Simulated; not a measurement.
Ionisation of the uranium ion U+, [Rn] 5f3 7s2, to [Rn] 5f4 as the strength of local exchange is varied. Calculated with a radial shooting solver on a logarithmic mesh with Libxc functionals: scalar-relativistic Kohn-Sham, Slater X-alpha exchange (alpha = 2/3 is LDA exchange), no correlation, spin-unpolarised, spherical densities, point nucleus.

| alpha | E(U+) (hartree) | exchange (hartree) | IE (eV) | -e of the level emptied (eV) | <r> of it (bohr) |
|---|---|---|---|---|---|
| 0.667 | -27955.4075 | -448.2141 | 11.955 | 9.182 (7s) | 3.723 |
| 0.729 | -27997.4366 | -490.6196 | 11.570 | 9.566 (7s) | 3.676 |
| 0.738 | -28003.5429 | -496.7857 | 11.512 | 9.623 (7s) | 3.669 |
| 0.817 | -28057.2002 | -551.0232 | 10.965 | 10.128 (7s) | 3.609 |
| 0.855 | -28083.0469 | -577.1846 | 10.684 | 10.376 (7s) | 3.581 |
| 0.887 | -28104.8311 | -599.2516 | 10.437 | 10.588 (7s) | 3.558 |
| 0.919 | -28126.6322 | -621.3520 | 10.183 | 10.801 (7s) | 3.535 |
| 0.954 | -28150.4965 | -645.5624 | 9.896 | 11.037 (7s) | 3.511 |

NIST Atomic Spectra Database: 11.6 +/- 0.4 eV (measured). The Delta-SCF value meets it near alpha = 0.72. Spin polarisation and multiplet splitting are left out, so open shells lie too high by an amount that depends on their filling. Spin-orbit splitting is averaged out at the scalar-relativistic level.

Beside tabulated values, note that spin-unpolarised runs miss the spin-polarisation part of the exchange energy of open shells, and scalar-relativistic runs lack spin-orbit coupling.

Run times: 16 timed runs behind this needed 0.24 to 0.26 s of wall time each (median 0.24 s), on one thread (processor not recorded).
